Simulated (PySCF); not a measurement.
# Peak assignment

Molfile (atoms numbered from 1):
```
C5H9Cl2FSi2
     RDKit          3D

 19 19  0  0  0  0  0  0  0  0999 V2000
    0.0851   -1.4422    1.3158 F   0  0  0  0  0  0  0  0  0  0  0  0
    0.0152   -1.2688   -0.0704 C   0  0  2  0  0  0  0  0  0  0  0  0
    1.8007   -0.9802   -0.7159 Si  0  0  0  0  0  4  0  0  0  0  0  0
    2.3337    0.6778   -0.0075 C   0  0  0  0  0  0  0  0  0  0  0  0
    1.5034    1.5811    0.5151 C   0  0  0  0  0  0  0  0  0  0  0  0
   -0.3737    1.4561    0.6301 Si  0  0  0  0  0  4  0  0  0  0  0  0
   -0.9211   -0.1037   -0.3491 C   0  0  2  0  0  0  0  0  0  0  0  0
   -2.3313   -0.4762    0.0351 C   0  0  0  0  0  0  0  0  0  0  0  0
   -3.3966    0.9408   -0.0038 Cl  0  0  0  0  0  0  0  0  0  0  0  0
   -3.0150   -1.7209   -1.0530 Cl  0  0  0  0  0  0  0  0  0  0  0  0
   -0.4102   -2.2063   -0.4485 H   0  0  0  0  0  0  0  0  0  0  0  0
    2.6462   -2.0635   -0.2114 H   0  0  0  0  0  0  0  0  0  0  0  0
    1.7451   -0.9599   -2.1819 H   0  0  0  0  0  0  0  0  0  0  0  0
    3.3982    0.8905   -0.0184 H   0  0  0  0  0  0  0  0  0  0  0  0
    1.9214    2.4974    0.9188 H   0  0  0  0  0  0  0  0  0  0  0  0
   -0.9402    2.6451   -0.0118 H   0  0  0  0  0  0  0  0  0  0  0  0
   -0.7988    1.3215    2.0242 H   0  0  0  0  0  0  0  0  0  0  0  0
   -0.8914    0.1056   -1.4208 H   0  0  0  0  0  0  0  0  0  0  0  0
   -2.3807   -0.8850    1.0458 H   0  0  0  0  0  0  0  0  0  0  0  0
  1  2  1  0
  2  3  1  0
  3  4  1  0
  4  5  2  0
  5  6  1  0
  6  7  1  0
  7  8  1  0
  8  9  1  0
  8 10  1  0
  7  2  1  0
  2 11  1  6
  3 12  1  0
  3 13  1  0
  4 14  1  0
  5 15  1  0
  6 16  1  0
  6 17  1  0
  7 18  1  6
  8 19  1  0
M  END
```

All values are calculated (PySCF 2.14): NMR shieldings at PBE0/pcSseg-1/GIAO, GFN2-xTB geometry. Single conformer, gas phase, relativity neglected.

Shifts are taken against calculated references (same method and geometry level): 13C (186.93 ppm), 1H (31.72 ppm) vs TMS.

**Question.** Assign these signals to the numbered atoms. 13C{1H} NMR (computed): δ 157.3, 147.9, 87.5, 87.5, 46.5.

**Answer.** 
```tsv
δ (ppm)	atoms	environment	reason
157.3	C5	alkene CH	an sp2 carbon of a C=C bond
147.9	C4	alkene CH	–
87.5	C8	sp3 CH bonded to 2 Cl	2 electronegative neighbours deshield it
87.5	C2	sp3 CH bonded to F and Si	deshielded by the electronegative neighbour
46.5	C7	sp3 CH bonded to Si	–
```

C8 and C2 lie closer than the usual error of such a calculation, so a measured spectrum could show them in the other order.

**Question.** Assign these signals to the numbered atoms. 1H NMR (600 MHz, computed): δ 7.41 (m, 1H), 7.16 (m, 1H), 6.17 (d, 1H), 5.59 (m, 1H), 4.66 (m, 1H), 4.53 (m, 1H), 4.49 (m, 1H), 4.37 (m, 1H), 1.89 (m, 1H).

**Answer.** 
7.41 → H15, hydrogen on an alkene CH: olefinic region
7.16 → H14, hydrogen on an alkene CH
6.17 → H19, hydrogen on an sp3 CH bonded to 2 Cl: its carbon carries Cl, hence the downfield position
5.59 → H11, hydrogen on an sp3 CH bonded to F and Si: its carbon carries F, hence the downfield position
4.66 → H16, hydrogen on a silicon bonded to 2 C, in a 6-membered ring
4.53 → H12, hydrogen on a silicon bonded to 2 C, in a 6-membered ring
4.49 → H17, hydrogen on a silicon bonded to 2 C, in a 6-membered ring
4.37 → H13, hydrogen on a silicon bonded to 2 C, in a 6-membered ring
1.89 → H18, hydrogen on an sp3 CH bonded to Si

H12 and H17; H17 and H13 lie closer than the usual error of such a calculation, so a measured spectrum could show them in the other order.

Carbons that carry Cl, above all several Cl atoms, come out too deshielded, partly because spin–orbit coupling is missing. Splittings by 19F in the carbon and heteronuclear signals aren't shown, as no couplings were computed. Shifts are as computed. Against solution values, carbons near 30 ppm lie about +3 ppm off and those near 130 ppm about +5 ppm; carbons on Cl a further +6 ppm. Of 1309 compounds with measured shifts, 239 miss one by over three times the rms of a fit or turn the order of signals round; such compounds aren't used in these exercises. No couplings were computed; multiplicities are counted from neighbouring protons, with m where these are inequivalent, close in shift, in a saturated or five-membered ring or joined by F or P, and br s for small geminal =CH2 splittings.

The PBE0/pcSseg-1 NMR shielding run behind this (19 atoms in its input) took 85 s (wall time) on one thread of Arm Neoverse V1, with a peak memory of 1.1 GiB. The host was shared, so the time is rough.
